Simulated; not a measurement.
Reactions of CH$_{4}$BrClSi (`[SiH3]C(Cl)Br`).

Calculated with an electronic-structure code (gas phase, PBE0-D4/def2-TZVP geometries, no zero-point term in ΔE). CCSD(T)/CBS adds triple-zeta CCSD(T) − MP2 to the extrapolated MP2 energy (def2 sets, frozen cores). This one scheme is used for every species, atoms too. No spin–orbit coupling; open shells (•) take unrestricted orbitals. Spin–orbit coupling would lower the free atoms: a little for C, Cl, Si; clearly for Br. def2 core potentials past Kr. Bonds to Br, Ga, I, Se are less sure, by a few kJ/mol each and by 10 to 20 or more in all where they break to atoms, as the def2 sets lack core-valence functions. Scalar relativity is left out up to krypton. One conformer a species, not always the lowest.

```json
{"reaction": "`[SiH3]C(Cl)Br` + `O[Si](F)(Cl)O[SiH3]` → `F[Si](Cl)(O[SiH3])O[SiH3]` + `ClCBr`", "MP2/CBS(def2) (kJ/mol)": "-111"}
{"reaction": "`[SiH3]C(Cl)Br` + `C[O][Ga]([SH])[O]C` → `C[O][Ga]([SH])[O][SiH3]` + `CC(Cl)Br`", "MP2/CBS(def2) (kJ/mol)": "-191"}
{"reaction": "`[SiH3]C(Cl)Br` → Br• + C• + Cl• + 4 H• + Si•", "MP2/CBS(def2) (kJ/mol)": "2420"}
{"reaction": "`[SiH3]C(Cl)Br` + H–F → `FC([SiH3])Cl` + HBr", "MP2/CBS(def2) (kJ/mol)": "54"}
{"reaction": "`[SiH3]C(Cl)Br` + `ClCI` → `[SiH3]C(Cl)I` + `ClCBr`", "MP2/CBS(def2) (kJ/mol)": "-5"}
{"reaction": "`[SiH3]C(Cl)Br` + `CNB[SiH3]` → `CN([SiH3])B[SiH3]` + `ClCBr`", "MP2/CBS(def2) (kJ/mol)": "-34"}
{"reaction": "`[SiH3]C(Cl)Br` + `CF` → `FCC([SiH3])Br` + HCl", "MP2/CBS(def2) (kJ/mol)": "-48"}
{"reaction": "`[SiH3]C(Cl)Br` + `NC[SeH]` → `NC[Se][SiH3]` + `ClCBr`", "MP2/CBS(def2) (kJ/mol)": "-79"}
{"reaction": "`[SiH3]C(Cl)Br` → `Cl[CH]Br`• + `[SiH3]`•", "MP2/CBS(def2) (kJ/mol)": "379"}
{"reaction": "`[SiH3]C(Cl)Br` + HCl → `ClC(Cl)Br` + SiH₄", "MP2/CBS(def2) (kJ/mol)": "77"}
```

Q: Give the CCSD(T)/CBS values in the same order. (Best estimate.)

A: Computed: -112, -184, 2386, 38, -4, -34, -50, -75, 359, 77 kJ/mol.

Largest T1 diagnostic: 0.015, for `[SiH3]`•.

Wall times of runs on species here (2 to 15 atoms): PBE0-D4/def2-TZVP relaxation (23 runs), 0.65 s to 4.3 min each on 2 to 4 threads, plus one NVIDIA H100 GPU for 5 of the runs; PBE0-D4/def2-TZVP vibrational analysis (16 runs), 1.2 s to 3.9 min each on 2 to 4 threads. They ran on various AMD EPYC and Arm Neoverse processors (where recorded). Some hosts and some GPUs were shared, so the times are rough. The program was a development build.
